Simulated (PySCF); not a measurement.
**Spinor energies of Cm⁹¹⁺ (curium, charge +91)**

Start: [He] 2s2 2p1; 2p3/2 filled at m_j = +3/2. Calculated with PySCF 2.14 in an uncontracted even-tempered set (16 s from 96 bohr⁻², ratio 2.4; 14 p from 120 bohr⁻², ratio 2.4; 5 d from 390 bohr⁻², ratio 2.6; 4 f from 590 bohr⁻², ratio 2.6): generalised Hartree-Fock with the X2C-1e Hamiltonian and a Gaussian nucleus; one run each with spin-orbit coupling (SO) screened by Boettger's factors, then bare. This is a chosen level, not necessarily the ground level.

```
spinor shell  electrons  ε, screened SO (eV)  ε, bare SO (eV)  weight of nominal j (bare SO)  rms radius, bare SO (bohr)
       1s1/2          2            -141765.6        -141766.3                          1.000                      0.0142
       2s1/2          2             -35632.0         -35632.3                          1.000                      0.0561
       2p3/2          1             -30183.3         -30158.9                          1.000                      0.0556
```

| quantity | screened SO | bare SO |
| --- | --- | --- |
| E (hartree) | -14429.41426 | -14428.51733 |
| M_J | 3/2 | 3/2 |
| ⟨J²⟩ | 3.750 | 3.750 |
| ⟨L²⟩ | 2.000 | 2.000 |
| ⟨S²⟩ | 0.750 | 0.750 |

Each row is a mean over spinors that exchange with the open shell spreads, by up to 92.961 eV (2s1/2).

Breit and QED terms are absent; they matter most for the inner s and p1/2 levels.

Densities and radii are taken from the X2C orbitals without a picture-change correction, which distorts them close to the nucleus.
